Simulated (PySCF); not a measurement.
An unknown is described by computed data only.

Elements present: C, Ge and H. Monoisotopic mass: 160.0307 u.

* UV, first state: lowest singlet excitation: 7.38 eV (168 nm, f = 0.013) [TDDFT CAM-B3LYP/def2-SVPD]
* Triplet: lowest triplet excitation (Tamm–Dancoff): 7.18 eV [TDA CAM-B3LYP/def2-SVPD]
* UV, strongest line: among the 10 lowest singlet transitions: S10 at 8.39 eV (148 nm, f = 0.075) [TDDFT CAM-B3LYP/def2-SVPD]
* Polarisability: 100.3 au [CAM-B3LYP/def2-SVPD]
* Rotational structure: rotational constants A, B, C: 3.467, 1.234, 1.103 GHz [PBE0-D3(BJ)/def2-SVP]
* 1H NMR: chemical shifts (computed TMS as zero) by class: 4.40 (1 H), 1.57 (2 H), 1.55 (2 H), 1.11 (3 H), 0.97 (2 H), 0.83 (2 H), 0.69 (2 H) ppm [GIAO PBE/pcSseg-1]
* 13C NMR: chemical shifts (computed TMS as zero) by class: 32.9 (2 C), 14.5 (2 C), 12.3 (1 C), 12.0 (1 C) ppm [GIAO PBE/pcSseg-1]
* NMR, other nuclei: isotropic shieldings of nuclei other than C and H, by class: 1288 (1 Ge) ppm [GIAO PBE/pcSseg-1]
* Valence photoelectron: vertical ionisation energy: 9.56 eV [ΔSCF CAM-B3LYP/def2-SVPD]

Electronic properties: PySCF, gas phase, density fitting. Levels stand in brackets. The structure is a single PBE0-D3(BJ)/def2-SVP conformer in the gas phase; no vibrational or solvent corrections. The calculation is non-relativistic and has no spin–orbit coupling, an omission that weighs most on germanium. NMR values are class means; diastereotopic atoms form classes of their own.

Problem. Which formula fits the mass and the elements?

Solution. C6H14Ge (calculated 160.0307). No other formula that holds each of these elements comes within 0.0003 u with a fitting electron parity and a possible valence count.

Problem. Propose a structure and show how it fits.

Solution. Numbering: `[CH3:1][CH2:2][GeH:3]1[CH2:4][CH2:5][CH2:6][CH2:7]1`. 6 carbons fall into 4 classes; from least to most shielded: ring CH2 carbon [C5/C6] (32.9 ppm, 2 C), ring sp3 carbon bound to germanium [C4/C7] (14.5 ppm, 2 C), chain sp3 carbon bound to germanium [C2] (12.3 ppm), methyl carbon [C1] (12.0 ppm). Hydrogen classes from least to most shielded: 1 H on a germanium bonded to 3 C and H, Ge3 (4.40 ppm), 2 H on 2 ring CH2 carbons, C5/C6 (1.57 ppm, a mean of values up to 1.1 ppm apart in this geometry), 2 H on 2 ring CH2 carbons, C5/C6 (1.55 ppm, a mean of values up to 1.0 ppm apart in this geometry), 3 H on a methyl carbon, C1 (1.11 ppm), 2 H on 2 like atoms (sp3 carbon bound to germanium), C4/C7 (0.97 ppm, a mean of values up to 0.6 ppm apart in this geometry), 2 H on an sp3 carbon bound to germanium, C2 (0.83 ppm), 2 H on 2 like atoms (sp3 carbon bound to germanium), C4/C7 (0.69 ppm, a mean of values up to 0.5 ppm apart in this geometry). The other shieldings belong to: 1288 ppm, germanium bonded to 3 C and H [Ge3]. The first electron is taken from the HOMO, whose largest Löwdin shares are 0.26 on an sp3 carbon bound to germanium, 0.23 on an sp3 carbon bound to germanium, 0.21 on the germanium bonded to 3 C and H and 0.05 on a ring CH2 carbon. The optimised geometry has point group C1 and is an asymmetric top. Structure: `C[CH2][GeH]1[CH2]CC[CH2]1`. Computed isomers that give other values at the same levels: `C=C(C)[C@@H](C)[CH2][GeH3]` (13C chemical shifts (computed TMS as zero) by class: 157.0 (1 C), 117.6 (1 C), 47.0 (1 C), 26.0 (1 C), 18.8 (1 C), 17.6 (1 C) ppm); `C[CH](C)[GeH]1[CH2]C[CH2]1` (rotational constant A: 3.322 GHz; this holds for the one conformer computed); `CC[C@@H]1C[CH2][Ge@H]1[CH3]` (13C chemical shifts (computed TMS as zero) by class: 43.6 (1 C), 33.2 (1 C), 32.9 (1 C), 17.2 (1 C), 16.2 (1 C), 0.3 (1 C) ppm). The assignments are read from this structure; whether some other isomer fits the data as well wasn't checked. NMR values of atoms bound to Ge lack the spin–orbit term that these neighbours bring.

Wall times with 21 atoms in the input: PBE/pcSseg-1 NMR shielding (3 runs), 56 to 96 s each; PBE0-D3(BJ)/def2-SVP geometry optimisation (2 runs), 2.7 to 4.2 min each; TDDFT CAM-B3LYP/def2-SVPD, 14 min. They ran on one thread of Arm Neoverse N1 or Arm Neoverse V1 (where recorded). The times give a sense of scale, and aren't a controlled comparison. Some hosts were shared, so the times are rough.
